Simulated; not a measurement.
Se+, 33 electrons, occupied as [Ar] 3d10 4s1 4p3 4d1 (not the ground configuration). All-electron calculation, Dirac Kohn-Sham, AM05, spin-unpolarised, spherical densities, point nucleus; open shells fill j = l - 1/2 first. Program: a radial shooting solver on a logarithmic mesh with Libxc functionals.

Normalised radial functions P(r) = r R(r) (large component), r in bohr:

r           4p1/2    4d3/2
0.006223   0.0061   0.0000
0.008367   0.0100   0.0001
0.01116    0.0162   0.0001
0.01488    0.0261   0.0003
0.01985    0.0413   0.0007
0.02648    0.0639   0.0015
0.03531    0.0955   0.0033
0.0471     0.1358   0.0068
0.06282    0.1798   0.0135
0.08378    0.2143   0.0258
0.1117     0.2161   0.0466
0.1502     0.1539   0.0790
0.2004     0.0153   0.1199
0.2673    -0.1741   0.1619
0.3565    -0.3304   0.1879
0.4754    -0.3429   0.1770
0.6341    -0.1510   0.1148
0.8458     0.1956   0.0009
1.128      0.5530  -0.1515
1.505      0.7625  -0.3175
2.007      0.7362  -0.4583
2.676      0.5178  -0.5273
3.598      0.2538  -0.4986
4.799      0.0852  -0.3866
6.401      0.0174  -0.2337
8.538      0.0019  -0.1010
11.39      0.0001  -0.0279

4p1/2: eigenvalue -19.052 eV, 2 radial nodes at r = 0.205, 0.726 bohr, <r> = 2.00 bohr, 90 % of the charge inside 3.01 bohr. 4d3/2: eigenvalue -5.083 eV, 1 radial node at r = 0.847 bohr, <r> = 3.73 bohr, 90 % of the charge inside 5.93 bohr.

Timing: the run behind this needed 0.15 s of wall time on one thread (processor not recorded).
